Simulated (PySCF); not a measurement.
Predicted microwave data (PBE0-D3(BJ)/def2-SVP geometry optimisation, gas phase (PySCF)) for one isomer of C2H8O2Si:

```
Rotational constants : A = 5801, B = 2870, C = 2129 MHz
Dipole components    : |μa| = 1.11 D, |μb| = 0.20 D, |μc| = 0.73 D
Inertial defect      : -25.90 u·Å²
κ                    : -0.60
```

Question: Which candidate fits, each taken in the one conformer that was computed?
A. Si(OMe)2H2, `[H][Si]([H])(OC)OC`
B. `[CH3:1][O:2][SiH2:3][O:4][CH3:5]` with C1–O2–Si3–O4 66°, O2–Si3–O4–C5 69°
C. `[CH3:1][O:2][Si@@H:3]([CH3:4])[OH:5]` with C1–O2–Si3–C4 76°, O2–Si3–O5–H 52°

Answer: C. It is CO[Si@@H](C)O, an asymmetric top, point group C1. The candidates at the same level (rigid rotor, commonest isotopes):

```csv
SMILES,A (MHz),B (MHz),C (MHz),μa (D),μb (D),μc (D),Δ (u·Å²),point group,rotor
[H][Si]([H])(OC)OC,17743,1779,1684,0.01,1.48,0.08,-12.52,near C2v,near-prolate asymmetric top
CO[Si@@H](C)O,5801,2870,2129,1.11,0.20,0.73,-25.90,C1,asymmetric top
CO[SiH2]OC,7012,2468,2096,0.05,0.97,0.01,-35.69,near C2,asymmetric top
```

`[H][Si]([H])(OC)OC` has A 206 % too high; `CO[SiH2]OC` has A 21 % too high. No structure here is proved a minimum.

Cost: 3 timed runs behind this (PBE0-D3(BJ)/def2-SVP geometry optimisation; inputs of 13 atoms) took 30 s to 2.7 min of wall time each, on one thread of various Arm Neoverse and Intel Xeon processors. The hosts were shared, so the times are rough.
